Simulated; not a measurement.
Ds, 110 electrons, occupied as [Rn] 5f14 6d9 7s1 (a chosen configuration; the ground configuration is not known). Method: scalar-relativistic Kohn-Sham, PBE, spin-polarised, spherical densities, finite nucleus; open shells are filled with parallel spins first (spin-orbit coupling, left out, can overturn this in heavy ions); Fermi nuclear charge, rms radius 6.05 fm (estimated from 0.836 A^(1/3) + 0.57 fm); computed with a radial shooting solver on a logarithmic mesh with Libxc functionals.

Unscreened Slater integrals over Kohn-Sham orbitals (hartree). They are taken over the spin-up orbitals.

integral      value
F0(6d,6d)   0.46885
F2(6d,6d)   0.24222
F4(6d,6d)   0.15961
F0(6d,7s)   0.38530
G2(6d,7s)   0.14182
F0(6d,6p)   0.55636
F2(6d,6p)   0.26052
G1(6d,6p)   0.28486
G3(6d,6p)   0.17831
F0(6d,5f)   0.60093
F2(6d,5f)   0.16722
F4(6d,5f)  0.081246
G1(6d,5f)  0.056889
G3(6d,5f)  0.050225
G5(6d,5f)  0.040245
F0(7s,7s)   0.34289
F0(7s,6p)   0.42239
G1(7s,6p)  0.045051
F0(7s,5f)   0.44132
G3(7s,5f)  0.016955
F0(6p,6p)   0.73053
F2(6p,6p)   0.39974
F0(6p,5f)   0.85732
F2(6p,5f)   0.34699
G2(6p,5f)   0.17118
G4(6p,5f)   0.13548
F0(5f,5f)    1.2003
F2(5f,5f)   0.61075
F4(5f,5f)   0.40667
F6(5f,5f)   0.30200

Derived for the open shells (J is the average intra-shell exchange parameter used in DFT+U). 6d: Racah B = F2/49 - 5 F4/441 = 0.003134 hartree, C = 35 F4/441 = 0.01267 hartree, C/B = 4.04, F4/F2 = 0.659, J = (F2 + F4)/14 = 0.02870 hartree.

The run behind this needed 0.39 s on one thread of Arm Neoverse V1. The host was shared with other jobs, which can slow a run.
